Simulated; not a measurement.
Db I, 105 electrons, occupied as [Rn] 5f13 6d4 7s2 (not the ground configuration). All-electron calculation, scalar-relativistic Kohn-Sham, r2SCAN, spin-unpolarised, spherical densities, finite nucleus; meta-GGA in the generalised Kohn-Sham scheme; Fermi nuclear charge, rms radius 5.96 fm (estimated from 0.836 A^(1/3) + 0.57 fm). Program: a radial shooting solver on a logarithmic mesh with Libxc functionals.

Unscreened Slater integrals over Kohn-Sham orbitals (hartree).

integral,value
"F0(6d,6d)",0.38758
"F2(6d,6d)",0.19674
"F4(6d,6d)",0.12822
"F0(6d,7s)",0.32803
"G2(6d,7s)",0.12623
"F0(6d,5f)",0.50179
"F2(6d,5f)",0.13707
"F4(6d,5f)",0.066896
"G1(6d,5f)",0.055181
"G3(6d,5f)",0.045349
"G5(6d,5f)",0.035343
"F0(6d,6p)",0.46976
"F2(6d,6p)",0.21136
"G1(6d,6p)",0.22645
"G3(6d,6p)",0.14079
"F0(7s,7s)",0.29669
"F0(7s,5f)",0.38122
"G3(7s,5f)",0.015735
"F0(7s,6p)",0.36608
"G1(7s,6p)",0.037085
"F0(5f,5f)",1.0310
"F2(5f,5f)",0.51882
"F4(5f,5f)",0.34247
"F6(5f,5f)",0.25304
"F0(5f,6p)",0.75396
"F2(5f,6p)",0.31186
"G2(5f,6p)",0.17212
"G4(5f,6p)",0.13206
"F0(6p,6p)",0.64731
"F2(6p,6p)",0.35350

Derived for the open shells (J is the average intra-shell exchange parameter used in DFT+U). 5f: F4/F2 = 0.660, F6/F2 = 0.488, J = (286 F2 + 195 F4 + 250 F6)/6435 = 0.04327 hartree. 6d: Racah B = F2/49 - 5 F4/441 = 0.002561 hartree, C = 35 F4/441 = 0.01018 hartree, C/B = 3.97, F4/F2 = 0.652, J = (F2 + F4)/14 = 0.02321 hartree.

The calculation behind this took 0.13 s on one thread (processor not recorded).
